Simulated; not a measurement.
Tm4+, 65 electrons, occupied as [Xe] 4f(5/2: 5, 7/2: 6).

Calculated with a radial shooting solver on a logarithmic mesh with Libxc functionals: Dirac Kohn-Sham, BLYP, spin-unpolarised, spherical densities, finite nucleus; Fermi nuclear charge, rms radius 5.2256 fm.

Energy parts (eV):
part                      energy
total                 -369483.20
kinetic                409070.64
electron-nucleus      -912238.79
Hartree                141462.79
exchange-correlation    -7777.85

Orbitals (lengths in bohr, moments of r in powers of bohr; r(90%) holds 90 % of the orbital's charge):
1s1/2: occ. 2; eigenvalue (eV) -59263.81; r(90%) 0.0363; <r^2> 0.0005486; small-component weight 6.68e-02
2s1/2: occ. 2; eigenvalue (eV) -10039.66; r(90%) 0.131; <r^2> 0.008458; small-component weight 1.50e-02
2p1/2: occ. 2; eigenvalue (eV) -9573.491; r(90%) 0.116; <r^2> 0.006089; small-component weight 1.50e-02
2p3/2: occ. 4; eigenvalue (eV) -8593.115; r(90%) 0.126; <r^2> 0.007304; small-component weight 1.38e-02
3s1/2: occ. 2; eigenvalue (eV) -2300.483; r(90%) 0.324; <r^2> 0.05573; small-component weight 4.84e-03
3p1/2: occ. 2; eigenvalue (eV) -2095.022; r(90%) 0.316; <r^2> 0.05149; small-component weight 4.78e-03
3p3/2: occ. 4; eigenvalue (eV) -1888.076; r(90%) 0.335; <r^2> 0.05829; small-component weight 4.42e-03
3d3/2: occ. 4; eigenvalue (eV) -1536.876; r(90%) 0.308; <r^2> 0.04578; small-component weight 4.31e-03
3d5/2: occ. 6; eigenvalue (eV) -1491.658; r(90%) 0.313; <r^2> 0.04766; small-component weight 4.20e-03
4s1/2: occ. 2; eigenvalue (eV) -497.8645; r(90%) 0.714; <r^2> 0.2789; small-component weight 1.57e-03
4p1/2: occ. 2; eigenvalue (eV) -415.1275; r(90%) 0.735; <r^2> 0.2903; small-component weight 1.49e-03
4p3/2: occ. 4; eigenvalue (eV) -368.0693; r(90%) 0.780; <r^2> 0.3274; small-component weight 1.35e-03
4d3/2: occ. 4; eigenvalue (eV) -231.6911; r(90%) 0.843; <r^2> 0.3658; small-component weight 1.17e-03
4d5/2: occ. 6; eigenvalue (eV) -223.0738; r(90%) 0.860; <r^2> 0.3802; small-component weight 1.13e-03
4f5/2: occ. 5; eigenvalue (eV) -57.1505; r(90%) 1.19; <r^2> 0.6352; small-component weight 7.42e-04
4f7/2: occ. 6; eigenvalue (eV) -55.8004; r(90%) 1.21; <r^2> 0.6546; small-component weight 7.27e-04
5s1/2: occ. 2; eigenvalue (eV) -101.0461; r(90%) 1.70; <r^2> 1.571; small-component weight 3.45e-04
5p1/2: occ. 2; eigenvalue (eV) -77.1906; r(90%) 1.89; <r^2> 1.917; small-component weight 2.83e-04
5p3/2: occ. 4; eigenvalue (eV) -70.3504; r(90%) 2.02; <r^2> 2.185; small-component weight 2.51e-04

The highest occupied level is 4f7/2 at -55.800 eV. Summed over all electrons, <r^2> = 29.99 bohr^2, which gives a Langevin (diamagnetic) susceptibility term of -23.7 x 10^-6 cm^3/mol.

Time and hardware: the run behind this needed 0.2 s of wall time on one thread (processor not recorded).
